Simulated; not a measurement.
Values are calculated unless marked as measured or tabulated.
Species: neutral protactinium. Configuration: [Rn] 5f1 6d2 7s2 (not the ground configuration). Code: a radial shooting solver on a logarithmic mesh with Libxc functionals. Model: scalar-relativistic Kohn-Sham, PBEsol, spin-unpolarised, spherical densities, finite nucleus; Fermi nuclear charge, rms radius 5.6995 fm.

Local quantities along the radius. ELF = 1/(1 + alpha^2) is the electron localisation function; alpha = (tau - tau_W)/tau_unif compares the Pauli kinetic energy density with that of the uniform gas. tau is taken from the large components.

```
   r/bohr * ELF (the largest magnitude, 1, reaches the edge; | marks zero)
 0.001045 |                                                      *
 0.001438 |                                                      *
 0.001965 |                                                      *
 0.002706 |                                                      *
 0.003727 |                                                      *
 0.005132 |                                                      *
 0.007068 |                                                    *
 0.009733 |                                               *
   0.0134 |                                *
  0.01846 |                  *
  0.02522 |                       *
  0.03473 |                                     *
  0.04782 |                                      *
  0.06586 |                      *
   0.0907 |                       *
   0.1249 |                                      *
    0.172 |                        *
   0.2369 |                      *
   0.3236 |                                      *
   0.4457 |                        *
   0.6137 |                       *
   0.8452 |                                  *
    1.164 |                   *
    1.603 |                             *
    2.207 |                        *
     3.04 |             *
    4.153 |                       *
    5.719 |                    *
    7.876 |   *
    10.85 *
```

On this mesh the ELF has minima near r = 0.018, 0.077, 0.20, 0.52, 1.2, 3.0 bohr, which separate the shells, and maxima near 0.041 (0.74), 0.12 (0.70), 0.32 (0.72), 0.85 (0.63), 1.9 (0.58), 4.9 (0.47).

Self-consistent cycle (total energy in hartree, residual of the potential): 1: -27183.31692, 9e+00; 2: -27184.57434, 5e+00; 3: -27184.09685, 8e-01; 4: -27183.86291, 9e-02; 5: -27183.86659, 2e-02; 6: -27183.87190, 6e-04; 7: -27183.87198, 3e-04; 8: -27183.87199, 1e-04; 9: -27183.87199, 1e-05; 10: -27183.87199, 5e-06; 11: -27183.87199, 2e-07; 12: -27183.87199, 4e-08; 13: -27183.87199, 1e-08.

The run behind this needed 0.23 s of wall time on one thread of Arm Neoverse N1. The host was shared, so the time is rough.
